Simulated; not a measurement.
Which is lower?

The two ends of one reaction step of CH14ClFSi4, singlet (PBE0-D4/def2-TZVP).

A:

```tsv
atom	x (Å)	y (Å)	z (Å)
Si1	-0.3835	-0.0487	-0.6686
Si2	1.8873	-0.4064	-0.2044
Si3	-1.6229	-0.4189	1.2822
Si4	-0.9789	-1.7248	-2.1893
C5	-0.6511	1.6738	-1.3856
H6	1.2027	1.8340	2.6760
Cl7	0.9271	2.9631	2.1175
H8	1.8669	-0.5201	2.4356
F9	1.6499	0.0128	3.1714
H10	2.0212	-1.3085	0.9950
H11	2.6102	-1.1118	-1.2961
H12	2.6146	0.8474	0.1255
H13	-3.0751	-0.4198	0.9528
H14	-1.2631	-1.7547	1.8322
H15	-1.3684	0.6165	2.3164
H16	-2.4337	-1.6740	-2.5012
H17	-0.6637	-3.0609	-1.6138
H18	-0.2181	-1.5687	-3.4602
H19	-1.7074	1.8300	-1.6153
H20	-0.0778	1.8083	-2.3052
H21	-0.3365	2.4310	-0.6648
```

B:

Si1  (-0.776, -0.182, -0.034)
Si2  (3.257, -0.187, -0.095)
Si3  (-2.675, -0.289, 1.328)
Si4  (-0.926, -1.842, -1.678)
C5  (-0.562, 1.519, -0.808)
H6  (1.497, 1.812, 2.069)
Cl7  (0.560, 2.209, 2.853)
H8  (0.409, -0.517, 0.812)
F9  (2.819, 1.125, 0.735)
H10  (3.056, -1.370, 0.770)
H11  (2.417, -0.257, -1.312)
H12  (4.685, -0.016, -0.447)
H13  (-3.897, -0.109, 0.495)
H14  (-2.755, -1.621, 1.988)
H15  (-2.659, 0.768, 2.374)
H16  (-2.108, -1.603, -2.552)
H17  (-1.068, -3.187, -1.056)
H18  (0.288, -1.855, -2.543)
H19  (-1.418, 1.759, -1.442)
H20  (0.338, 1.559, -1.425)
H21  (-0.484, 2.283, -0.032)
(Å)

Computed with an electronic-structure code (basis: def2-TZVPP); correlated methods freeze the cores. B3LYP uses VWN-RPA correlation.

(1) Which structure is lower at CCSD(T), and by how much? (To be estimated.)

No T1 diagnostic of these runs exceeds 0.012.

## Answers

(1) The calculation gives: B, by 27.02 kcal/mol (electronic energy, against the other). By their contacts, A is a complex of CH₁₂Si₄ ([CH3][Si]([SiH3])([SiH3])[SiH3]) + HCl + HF and B is a complex of CH₁₀Si₃ ([CH3][SiH]([SiH3])[SiH3]) + SiH₃F ([F][SiH3]) + HCl.

All methods give the same order:

```json
{"method": "SPW92", "E(B) − E(A) (kcal/mol)": "-18.07"}
{"method": "PBE-D4", "E(B) − E(A) (kcal/mol)": "-19.40"}
{"method": "BLYP-D4", "E(B) − E(A) (kcal/mol)": "-25.26"}
{"method": "r2SCAN-D4", "E(B) − E(A) (kcal/mol)": "-24.90"}
{"method": "B97M-V", "E(B) − E(A) (kcal/mol)": "-26.07"}
{"method": "PBE0-D4", "E(B) − E(A) (kcal/mol)": "-21.65"}
{"method": "B3LYP-D4", "E(B) − E(A) (kcal/mol)": "-26.75"}
{"method": "r2SCAN0-D4", "E(B) − E(A) (kcal/mol)": "-25.67"}
{"method": "BHLYP-D4", "E(B) − E(A) (kcal/mol)": "-29.60"}
{"method": "CAM-B3LYP-D4", "E(B) − E(A) (kcal/mol)": "-29.07"}
{"method": "wB97X-V", "E(B) − E(A) (kcal/mol)": "-27.11"}
{"method": "wB97M-V", "E(B) − E(A) (kcal/mol)": "-27.60"}
{"method": "B2PLYP", "E(B) − E(A) (kcal/mol)": "-28.76"}
{"method": "PBE-QIDH", "E(B) − E(A) (kcal/mol)": "-25.20"}
{"method": "RPA on PBE", "E(B) − E(A) (kcal/mol)": "-28.59"}
{"method": "HF", "E(B) − E(A) (kcal/mol)": "-37.58"}
{"method": "MP2", "E(B) − E(A) (kcal/mol)": "-27.34"}
{"method": "CCSD", "E(B) − E(A) (kcal/mol)": "-28.75"}
{"method": "CCSD(T)", "E(B) − E(A) (kcal/mol)": "-27.02"}
```

Labels in which every atom is bracketed show which atoms are joined, not bond orders.

For scale, one of the runs: CCSD(T)/def2-TZVPP, 468 basis functions, launched by `dft run in.yaml --threads 4 --pin off --events-out ev --progress --plain --max-ram 66560MiB --backend cuda --devices 0, --max-vram 37GiB`. Time: 35 s of wall clock on 4 CPU threads of an AMD EPYC 7R13 and a share of one NVIDIA H100; the host was shared. Peak host memory: 1.2 GiB.
